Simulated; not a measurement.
C7H10Cl3HfN⁻, that is Hf(C5H4NMe2)Cl3 with one electron more. Total charge -1; doublet. Geometry PBE-D4/def2-SVP, that of the neutral singlet; atoms count from 1.

Cartesian coordinates in Å:
```
Hf -1.441 0.880 -1.206
C 0.475 0.187 0.362
N 0.708 -1.137 0.641
C -0.093 -1.796 1.657
C 1.464 -1.937 -0.307
C -0.431 1.064 1.060
C -0.357 2.363 0.457
C 0.523 2.286 -0.652
C 1.003 0.938 -0.749
H 0.338 -2.792 1.870
H -1.158 -1.926 1.351
H -0.077 -1.214 2.603
H 1.717 -2.909 0.158
H 0.907 -2.129 -1.254
H 2.418 -1.432 -0.567
H -1.036 0.802 1.934
H -0.916 3.249 0.780
H 0.767 3.102 -1.343
H 1.695 0.563 -1.510
Cl -3.141 -0.354 -0.076
Cl -0.829 -0.549 -3.014
Cl -2.536 2.742 -2.196
```

In the def2 sets Hf takes a core potential; there is no spin–orbit coupling. Single mean-field runs in def2-TZVP are fitted with def2-universal-jkfit. The highest occupied level of the charge -1 doublet lies above zero (up to 1.34 eV). By energy differences its removal costs 0.16 eV (vertical, to the charge 0 singlet, at PBE0-D4/def2-TZVP); self-interaction error and the lack of diffuse functions both raise the level.

(1) Estimate the Mulliken populations from the PBE0/def2-TZVP orbitals of the program.

(2) Where does the spin sit?

(3) And the Mayer bond orders between bonded heavy atoms (over 0.3)?

Answers

(1) 
| atom | charge (e) | spin (α − β) | d electrons |
| --- | --- | --- | --- |
| Hf1 | 0.92 | 0.72 | 2.18 |
| C2 | 0.07 | -0.01 | – |
| N3 | -0.05 | 0.00 | – |
| C4 | -0.30 | 0.00 | – |
| C5 | -0.30 | 0.00 | – |
| C6 | -0.26 | -0.02 | – |
| C7 | -0.23 | 0.15 | – |
| C8 | -0.23 | 0.15 | – |
| C9 | -0.26 | -0.02 | – |
| H10 | 0.10 | 0.00 | – |
| H11 | 0.14 | 0.00 | – |
| H12 | 0.11 | 0.00 | – |
| H13 | 0.10 | 0.00 | – |
| H14 | 0.14 | 0.00 | – |
| H15 | 0.11 | 0.00 | – |
| H16 | 0.12 | 0.00 | – |
| H17 | 0.11 | -0.01 | – |
| H18 | 0.11 | -0.01 | – |
| H19 | 0.12 | 0.00 | – |
| Cl20 | -0.51 | 0.02 | – |
| Cl21 | -0.51 | 0.02 | – |
| Cl22 | -0.50 | 0.03 | – |
Mulliken values and Mayer orders depend strongly on the basis.

(2) Summed by element: Hf 0.72, C 0.24, N 0.00, H -0.02, Cl 0.06, of 1 unpaired in all. Largest on single atoms: Hf1 0.72, C7 0.15, C8 0.15.

(3) Hf1–C6 0.35 (2.49 Å); Hf1–C7 0.40 (2.48 Å); Hf1–C8 0.40 (2.48 Å); Hf1–C9 0.35 (2.49 Å); Hf1–Cl20 0.85 (2.39 Å); Hf1–Cl21 0.85 (2.39 Å); Hf1–Cl22 0.88 (2.38 Å); C2–N3 1.19 (1.37 Å); C2–C6 1.22 (1.44 Å); C2–C9 1.22 (1.44 Å); N3–C4 0.98 (1.45 Å); N3–C5 0.98 (1.45 Å); C6–C7 1.19 (1.43 Å); C7–C8 1.23 (1.42 Å); C8–C9 1.19 (1.43 Å).
